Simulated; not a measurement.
Question: Species: Mt. Configuration: [Rn] 5f14 6d7 7s2 (a chosen configuration; the ground configuration is not known). Calculated with a radial shooting solver on a logarithmic mesh with Libxc functionals: Dirac Kohn-Sham, PBE, spin-unpolarised, spherical densities, finite nucleus; open shells are shared between the two j in proportion to 2j + 1; Fermi nuclear charge, rms radius 6.02 fm (estimated from 0.836 A^(1/3) + 0.57 fm).

Spin-orbit splittings of the eigenvalues, e(l+1/2) - e(l-1/2), with zeta = 2 splitting/(2l+1) and mean radii in bohr:

shell  occ.  splitting (eV)  zeta (eV)  <r> j=l-1/2  <r> j=l+1/2
2p        6            9296       6197      0.03319      0.04605
3p        6            2233       1489       0.1038       0.1267
3d       10           394.8      157.9       0.1082       0.1145
4p        6           628.9      419.3       0.2364       0.2786
4d       10           104.5      41.82       0.2703       0.2818
4f       14               ?          ?       0.2615       0.2669
5p        6           175.6      117.1       0.4885       0.5731
5d       10           25.24      10.10       0.6109       0.6372
5f       14           4.913      1.404       0.7678       0.7874
6p        6           33.43      22.29        1.081        1.329
6d        7           2.208     0.8831        1.887        2.072

Estimate the 4f splitting.

Answer: 30.39 eV (zeta = 8.683 eV).

The calculation behind this took 0.28 s on one thread (processor not recorded).
